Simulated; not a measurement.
The structure below was handed to an optimiser as a first guess. [H9Si4]+ (intended: bonds 9 H–Si, 3 Si–Si), bond Si3-H9 stretched by 1.4 A.

```xyz
13

Si    -0.6691     2.3612    -0.0123
Si    -0.0430     0.0574     0.0232
Si     2.2677    -0.4151     0.3888
Si    -1.6700    -1.6550    -0.3120
H     -0.0102     2.9527    -1.1759
H     -0.1814     2.9510     1.2369
H     -2.1234     2.4921    -0.1137
H      3.0353     0.4495    -0.5128
H      2.7953    -3.1759    -0.1553
H      2.5338    -0.0925     1.7918
H     -1.2286    -2.8841     0.3524
H     -1.7612    -1.8454    -1.7578
H     -2.9457    -1.1964     0.2471
```
Charge +1, spin multiplicity 1.

The numbers are results of PBE0/def2-TZVP, restricted as run, not measurements.

After 24 energy evaluations the energy has fallen by 91.5 kcal/mol and the intended bonds are there. Against the start: Newly counted as bonds: Si3–H9 (2.86 → 1.48 Å). The end point (C1): probably a shallow saddle point (39i cm⁻¹; another run reaches a lower structure with the same bonds).

Final geometry:
Bonds (Å): Si1–Si2 2.361, Si1–H5 1.484, Si1–H6 1.484, Si1–H7 1.478, Si2–Si3 2.358, Si2–Si4 2.357, Si3–H8 1.478, Si3–H9 1.480, Si3–H10 1.488, Si4–H11 1.479, Si4–H12 1.489, Si4–H13 1.479; angles (°): Si2–Si1–H5 102.9, Si2–Si1–H6 103.8, Si2–Si1–H7 109.6, H5–Si1–H6 112.0, H5–Si1–H7 113.6, H6–Si1–H7 113.7, Si1–Si2–Si3 118.9, Si1–Si2–Si4 121.6, Si3–Si2–Si4 119.4, Si2–Si3–H8 109.2, Si2–Si3–H9 107.5, Si2–Si3–H10 99.7, H8–Si3–H9 114.4, H8–Si3–H10 112.7, H9–Si3–H10 112.1, Si2–Si4–H11 108.9, Si2–Si4–H12 99.2, Si2–Si4–H13 108.1, H11–Si4–H12 112.5, H11–Si4–H13 114.6, H12–Si4–H13 112.3.

Bonds are judged by distance (1.2 times the sum of covalent radii, 1.32 for bridging hydrogen, 1.5 where pieces are held stiffly; atoms across a flat four-ring of two O, N, S or halogen bridges, and doubly bridged s-block atoms, are not joined).
